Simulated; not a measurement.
Reactions of `[SiH3][SiH2][SeH]`.

Gas-phase electronic energies from the program, PBE0-D4/def2-TZVP geometries. CCSD(T)/CBS is the MP2 limit (def2-TZVPP, def2-QZVPP) plus CCSD(T) − MP2 in def2-TZVPP, frozen cores. This one scheme is used for every species. DFT in def2-TZVPP. B3LYP here is the variant with VWN-RPA as its local correlation; programs differ in this. Elements past krypton have def2 core potentials. For Ge, I, In, Se outer-core shells are correlated without core-valence functions, which leaves a few kJ/mol of doubt a bond. Scalar relativity is left out up to krypton. One conformer a species, not always the lowest. Close contacts that the SMILES don't draw, and that count in the energies: Se···Al 2.70 Å in `[AlH2][CH2][SiH2][SeH]`.

| reaction | PBE0-D4 (kJ/mol) | B3LYP-D4 (kJ/mol) | PBE-D4 (kJ/mol) | ωB97X-V (kJ/mol) |
| --- | --- | --- | --- | --- |
| `[SiH3][SiH2][SeH]` + `[OH][GeH]([F])[CH2]Cl` → `ClC[SiH2][SeH]` + `[OH][GeH]([F])[SiH3]` | -17 | -22 | -18 | -18 |
| `[SiH3][SiH2][SeH]` + `[CH3][AlH2]` → `[AlH2][CH2][SiH2][SeH]` + SiH₄ | -47 | -42 | -44 | -47 |
| `[SiH3][SiH2][SeH]` + `C=C(N)CI` → `N[SiH2][SiH2][SeH]` + `C=CCI` | -64 | -71 | -59 | -70 |
| `[SiH3][SiH2][SeH]` + `COBF` → `CO[SiH2][SeH]` + `FB[SiH3]` | 105 | 97 | 106 | 94 |
| `[SiH3][SiH2][SeH]` + `[AlH3]` → `[AlH2][SeH]` + `[SiH3][SiH3]` | -70 | -69 | -70 | -70 |
| `[SiH3][SiH2][SeH]` + `[OH][InH2]` → `O[SiH2][SeH]` + `[SiH3][InH2]` | -77 | -77 | -66 | -76 |
| `[SiH3][SiH2][SeH]` + `O[SiH2]S` → `O[SiH2]S[SiH2][SiH3]` + H₂Se | 1 | 1 | 1 | 2 |
| `[SiH3][SiH2][SeH]` + `[F][AlH][SH]` → `[F][AlH][S][SiH3]` + `[SiH3][SeH]` | -48 | -51 | -43 | -53 |

Question: Give the CCSD(T)/CBS values in the same order. (Estimate.)

Answer: the program gave: -18, -51, -77, 95, -71, -74, 2, -55 kJ/mol.

Largest T1 diagnostic: 0.017, for `[OH][InH2]`.

Wall-clock times of runs on species here (3 to 13 atoms): PBE-D4/def2-TZVPP single point (25 runs), 0.4 to 4.2 s each on 2 to 4 threads; wB97X-V/def2-TZVPP single point (25 runs), 1.3 to 15 s each on 2 to 4 threads; MP2/def2-QZVPP single point (18 runs), 6.5 to 38 s each on 2 to 4 threads; CCSD(T)/def2-TZVPP single point (25 runs), 0.85 s to 16 min each on 2 to 4 threads, plus one NVIDIA H100 GPU for one of the runs. They ran on various AMD EPYC, Arm Neoverse and Intel Xeon processors (where recorded). Some hosts and some GPUs were shared, and the program was a development build.
